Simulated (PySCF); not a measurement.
Input for PySCF:
```python
from pyscf import gto, scf, dft

mol = gto.Mole()
mol.atom = '''
    O    -2.267451    0.049008   -0.044075
    C    -0.908781    0.004792   -0.018629
    C    -0.287787   -1.249453   -0.087082
    C     1.070582   -1.276374   -0.060520
    C     1.886388   -0.185690    0.027263
    C     1.258750    1.055318    0.094719
    C    -0.121378    1.146733    0.071889
    H    -2.568753    0.963990    0.009024
    H    -0.899647   -2.134512   -0.157271
    H     2.961665   -0.263738    0.044608
    H     1.856819    1.952416    0.165402
    H    -0.597117    2.117824    0.124994
'''
mol.basis = '6-311+g(2d,p)'
mol.charge = 0
mol.spin = 1
mol.verbose = 3
mol.build()

mf = dft.UKS(mol)
mf.xc = 'lda,vwn'
mf = mf.density_fit(auxbasis='def2-universal-jkfit')
mf.kernel()
```

Problem. What does this run give for the nuclear repulsion energy, number of basis functions, HOMO energy, total energy, Mulliken (on the basis functions themselves) charges in atom order?

Solution. 
```yaml
nuclear_repulsion_energy: 262.7197 Eh
number_of_basis_functions: 219
HOMO energy: -5.60 eV
total_energy: -304.2189 Eh
Mulliken (on the basis functions themselves) charges in atom order: O1 -0.39, C2 0.16, C3 -0.15, C4 0.19, C5 -0.31, C6 -0.18, C7 -0.11, H8 0.28, H9 0.15, H10 0.13, H11 0.12, H12 0.10
```

These values belong to the state on which the SCF converged, which isn't shown to be the lowest.
